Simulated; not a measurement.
Results of a calculation; reference values are marked as such.
Exchange energies: the exact (Fock) value of the Kohn-Sham orbitals and density-functional approximations, as 100 (|E| - |E exact|)/|E exact|, negative where the magnitude is too small. Species: Li+ [He]; Ar [Ar]; B2+ [He] 2s1. Code: a radial shooting solver on a logarithmic mesh with Libxc functionals. Model: non-relativistic Kohn-Sham, exchange-only LDA, spin-polarised, spherical densities, point nucleus. Every spin shell is full or empty, so the densities are truly spherical. Functionals are evaluated on that one density, not self-consistently.

| functional | Li+ | Ar | B2+ |
|---|---|---|---|
| exact (hartree) | -1.61473 | -30.0524 | -3.19154 |
| LDA | -13.89 | -7.58 | -13.35 |
| B88 | -0.19 | 0.00 | -0.27 |
| PW91 | -1.05 | -0.09 | -0.93 |
| PW86 | +0.51 | +0.45 | +0.50 |
| OPTX | -0.08 | +0.10 | -0.12 |
| AM05 | -10.66 | -6.69 | -10.41 |
| B86b | -0.39 | +0.09 | -0.34 |
| APBE | +0.25 | +0.58 | +0.32 |
| revTPSS | +0.31 | -0.50 | +0.26 |
| Tao-Mo | +0.51 | -0.18 | +0.52 |
| TASK | +0.38 | -2.92 | -1.39 |
| MVS | +0.42 | -0.16 | -0.18 |

Run times: 3 timed runs behind this needed 0.16 to 0.28 s of wall time each, on one thread (processor not recorded).
